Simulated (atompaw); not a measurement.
## Plane-wave convergence, PAW (atompaw) potential for tantalum

atompaw 4.2.0.5 input, output lines left out:

```
Ta 73
GGA-PBESOL scalarrelativistic loggrid 2001 logderivrange -7 5 301
6 6 5 4 0 0
6 0 1.5
6 1 0.5
5 2 3
0 0 0
c
c
c
c
v
v
c
c
c
v
v
c
c
v
c
2
2.65 2.30 2.00 2.50
n
n
y
0.1
n
custom polynom vanderbiltortho besselshape
bessel
1.95
1.65
1.95
2.65
2.65
2.65
```

The pseudo-atom Hamiltonian at the reference potential is diagonalised in spherical Bessel functions j_l(qr) that vanish at 20 bohr, with q² up to the cutoff. All-electron valence levels (Ry): 5s -5.4256, 6s -0.4395, 5p -2.9549, 6p -0.1289, 5d -0.3156.

Problem. How do the lowest levels (Ry) of each channel move with the cutoff, and are there ghosts?

Solution.

| cutoff (Ry) | s #1 | s #2 | p #1 | p #2 | p #3 | d #1 | f #1 | f #2 | Σ f·Δε (mRy) |
| --- | --- | --- | --- | --- | --- | --- | --- | --- | --- |
| 8 | -5.3348 | -0.4039 | -2.1235 | -0.1267 | 0.0309 | -0.2644 | 0.0923 | 0.2115 | 5377.7 |
| 12 | -5.4190 | -0.4336 | -2.8596 | -0.1288 | 0.0306 | -0.3142 | 0.0923 | 0.2115 | 598.1 |
| 18 | -5.4243 | -0.4392 | -2.9520 | -0.1289 | 0.0306 | -0.3150 | 0.0923 | 0.2115 | 22.4 |
| 30 | -5.4255 | -0.4394 | -2.9543 | -0.1289 | 0.0306 | -0.3156 | 0.0923 | 0.2115 | 4.1 |
| 40 | -5.4255 | -0.4395 | -2.9548 | -0.1289 | 0.0306 | -0.3156 | 0.0923 | 0.2115 | 0.6 |
| 50 | -5.4256 | -0.4395 | -2.9548 | -0.1289 | 0.0306 | -0.3156 | 0.0923 | 0.2115 | 0.4 |
| 400 | -5.4256 | -0.4395 | -2.9549 | -0.1289 | 0.0306 | -0.3156 | 0.0923 | 0.2115 | 0.0 |

Result: no extra level below or beside the all-electron valence levels (s, p, d, f tested); 10 mRy is reached at 25 Ry and 1 mRy at 40 Ry.

The atompaw run behind this took 20 s of wall time on one thread (processor not recorded).
